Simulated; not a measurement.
Results of a calculation; reference values are marked as such.
All-electron atom: neutral bohrium in [Rn] 5f14 6d5 7s2 (the NIST ground configuration).

Code: a radial shooting solver on a logarithmic mesh with Libxc functionals. Model: Dirac Kohn-Sham, PBE, spin-unpolarised, spherical densities, finite nucleus; open shells fill j = l - 1/2 first; Fermi nuclear charge, rms radius 5.97 fm (estimated from 0.836 A^(1/3) + 0.57 fm).

Energy parts (eV):
part                       energy
total                 -1137239.37
kinetic                1547315.09
electron-nucleus      -3079311.69
Hartree                 412192.50
exchange-correlation    -17435.28

Orbitals (lengths in bohr, moments of r in powers of bohr):
orbital  occ.  eigenvalue (eV)      <r^2>       <r^4>
1s1/2       2        -169245.8  0.0001652   8.338e-08
2s1/2       2        -33631.96   0.002367  0.00001033
2p1/2       2        -32691.79   0.001554   5.528e-06
2p3/2       4        -24301.36   0.002704  0.00001446
3s1/2       2        -8885.638    0.01551   0.0003693
3p1/2       2        -8433.506    0.01364   0.0003015
3p3/2       4        -6426.383    0.01962   0.0006033
3d3/2       4        -5717.374    0.01443   0.0003669
3d5/2       6        -5355.073    0.01597   0.0004401
4s1/2       2        -2463.727    0.07005    0.007020
4p1/2       2        -2246.422    0.06836    0.006841
4p3/2       4        -1685.386    0.09294     0.01249
4d3/2       4        -1345.504    0.08905     0.01207
4d5/2       6        -1250.634    0.09623     0.01403
4f5/2       6        -803.3642    0.08406     0.01203
4f7/2       8        -776.0181    0.08727     0.01291
5s1/2       2        -602.5978     0.2769      0.1067
5p1/2       2        -508.3888     0.2902      0.1190
5p3/2       4        -354.2418     0.3935      0.2191
5d3/2       4        -216.7655     0.4568      0.3089
5d5/2       6        -194.4351     0.4961      0.3652
6s1/2       2         -95.8137      1.246       2.209
6p1/2       2         -64.7499      1.480       3.216
6p3/2       4         -37.2279      2.231       7.491
5f5/2       6         -37.0313     0.7987       1.160
5f7/2       8         -32.9516     0.8446       1.314
7s1/2       2          -7.0491      9.671       149.5
6d3/2       4          -5.0184      5.418       58.55
6d5/2       1          -3.4353      6.747       96.25

The highest occupied level is 6d5/2 at -3.435 eV. For comparison, the ionisation energy in NIST's Atomic Spectra Database is 7.7 eV (semi-empirical). In exact Kohn-Sham theory the highest level is minus the ionisation energy, but local and semilocal functionals leave it too shallow, through self-interaction and a potential that decays too fast; potentials with the right tail come closer. Summed over all electrons, <r^2> = 84.29 bohr^2, which gives a Langevin (diamagnetic) susceptibility term of -66.8 x 10^-6 cm^3/mol. The electron density at the nucleus is 2.244e+07 e/bohr^3.

Beside tabulated values, note that spin-unpolarised runs miss the spin-polarisation part of the exchange energy of open shells.

Cost: the calculation behind this needed 4.3 s of wall time on one thread (processor not recorded).
